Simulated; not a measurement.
Input (HF/def2-TZVP):

Input:
```yaml
crystal:
  periodic: [false, false, false]
  atoms:
    - {symbol: Si, position_ang: [0.23221123, -0.14228547, 0.35668380]}
    - {symbol: F, position_ang: [-0.90078658, -0.95744892, -0.40825915]}
    - {symbol: F, position_ang: [0.39676744, 1.26628240, -0.36593023]}
    - {symbol: H, position_ang: [1.49823902, -0.87873003, 0.23656190]}
    - {symbol: H, position_ang: [-0.21302390, 0.09122531, 1.73756926]}
basis:
  gaussian:
    orbitals: def2-TZVP
hamiltonian:
  xc: {name: HF}
relax: {f_tol: 0.003, max_steps: 100}
```

Output:

```
Functional definition: HF
integrals: 0.03 GiB planned
790 factors; their error is unknown
mean field: 0.20 GiB planned
mean field evaluation 1: about -13309.8354 eV, gradient 3.5e1 eV
mean field evaluation 2: about -13311.2878 eV, gradient 2.3e1 eV
mean field evaluation 4: about -13311.9328 eV, gradient 3.3e-1 eV
mean field evaluation 8: about -13312.1809 eV, gradient 6.3e-6 eV
mean field -13312.18093027 eV, -489.2136258671 hartree, gradient 2.5e-5 eV, S^2 0.000000; 0 other end points of the search recorded, 0 dependent functions left out
the calculation of the forces begins
reference -13312.18093027 eV, -489.2136258671 hartree; 17, 17 occupied and 94, 94 virtual orbitals, 790 factors
relax step   1: F+E_penalty+E_count = -13312.18093027 eV  Δ(F+E_penalty+E_count) = +0.000e0 eV  max|allowed force component| = 9.899e-1 eV/Å  Δτ_max = 0.0000 Å  (30 SCF iters, accepted)
these checks for a lower state are left out or cut short: starts, cluster_reference, orbital_swaps, neighbouring_geometries, increment
integrals: 0.03 GiB planned
790 factors; their error is unknown
mean field: 0.20 GiB planned
mean field evaluation 16: about -13312.2045 eV, gradient 4.3e-1 eV
mean field -13312.20461581 eV, -489.2144962948 hartree, gradient 1.2e-5 eV, S^2 0.000000; 0 other end points of the search recorded, 0 dependent functions left out
the calculation of the forces begins
reference -13312.20461581 eV, -489.2144962948 hartree; 17, 17 occupied and 94, 94 virtual orbitals, 790 factors
relax step   2: F+E_penalty+E_count = -13312.20461581 eV  Δ(F+E_penalty+E_count) = -2.369e-2 eV  max|allowed force component| = 5.673e-1 eV/Å  Δτ_max = 0.0125 Å  (29 SCF iters, accepted)
these checks for a lower state are left out or cut short: starts, cluster_reference, orbital_swaps, neighbouring_geometries, increment
integrals: 0.03 GiB planned
790 factors; their error is unknown
mean field: 0.20 GiB planned
mean field -13312.21496922 eV, -489.2148767756 hartree, gradient 1.2e-5 eV, S^2 0.000000; 0 other end points of the search recorded, 0 dependent functions left out
the calculation of the forces begins
reference -13312.21496922 eV, -489.2148767756 hartree; 17, 17 occupied and 94, 94 virtual orbitals, 790 factors
relax step   3: F+E_penalty+E_count = -13312.21496922 eV  Δ(F+E_penalty+E_count) = -1.035e-2 eV  max|allowed force component| = 2.415e-2 eV/Å  Δτ_max = 0.0152 Å  (29 SCF iters, accepted)
these checks for a lower state are left out or cut short: starts, cluster_reference, orbital_swaps, neighbouring_geometries, increment
integrals: 0.03 GiB planned
790 factors; their error is unknown
mean field: 0.20 GiB planned
mean field evaluation 32: about -13312.2150 eV, gradient 2.4e-3 eV
mean field -13312.21500284 eV, -489.2148780111 hartree, gradient 1.2e-5 eV, S^2 0.000000; 0 other end points of the search recorded, 0 dependent functions left out
the calculation of the forces begins
reference -13312.21500284 eV, -489.2148780111 hartree; 17, 17 occupied and 94, 94 virtual orbitals, 790 factors
relax step   4: F+E_penalty+E_count = -13312.21500284 eV  Δ(F+E_penalty+E_count) = -3.362e-5 eV  max|allowed force component| = 2.169e-3 eV/Å  Δτ_max = 0.0007 Å  (28 SCF iters, accepted)
integrals: 0.03 GiB planned
790 factors; their error is unknown
mean field: 0.20 GiB planned
mean field -13312.21500284 eV, -489.2148780111 hartree, gradient 1.2e-5 eV, S^2 0.000000; 1 other end points of the search recorded, 0 dependent functions left out
the calculation of the forces begins
reference -13312.21500284 eV, -489.2148780111 hartree; 17, 17 occupied and 94, 94 virtual orbitals, 790 factors
Total energy: -13312.21500284 eV, -489.2148780111 hartree
Atom 0 at     0.228858    -0.140231     0.351534 Å, force     0.000515    -0.000316     0.000792 eV/Å
Atom 1 at    -0.884926    -0.936025    -0.404021 Å, force    -0.000278     0.001849    -0.001512 eV/Å
Atom 2 at     0.385856     1.241826    -0.362566 Å, force    -0.001721    -0.000624    -0.001559 eV/Å
Atom 3 at     1.488381    -0.873106     0.243282 Å, force     0.001915    -0.001120     0.000110 eV/Å
Atom 4 at    -0.204763     0.086579     1.728397 Å, force    -0.000432     0.000211     0.002169 eV/Å
Dipole moment:     0.168379    -0.103173     0.258635 e Å
```
